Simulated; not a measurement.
Input:

Input:
```yaml
crystal:
  periodic: [false, false, false]
  atoms:
    - {symbol: N, position_ang: [1.07238702, -0.44618538, -0.28071827]}
    - {symbol: Si, position_ang: [-0.43296683, 0.14426791, 0.08398509]}
    - {symbol: H, position_ang: [1.84356810, 0.03667354, 0.17499523]}
    - {symbol: H, position_ang: [-0.96645901, 0.12121007, 1.52536090]}
    - {symbol: H, position_ang: [-1.49683899, -0.64256067, -0.64344776]}
    - {symbol: H, position_ang: [-0.82544356, 1.58822401, -0.26767180]}
basis:
  gaussian:
    orbitals: def2-TZVPD
hamiltonian:
  xc: {name: PBE-QIDH}
total_charge: -1
magnetization: {spin_polarized: false}
correlation: {electrons: outside_noble_gas}
```

Q: Which total energy does the run end on?

A: -346.39866 Eh (PBE-QIDH/def2-TZVPD). The basis has 116 functions.
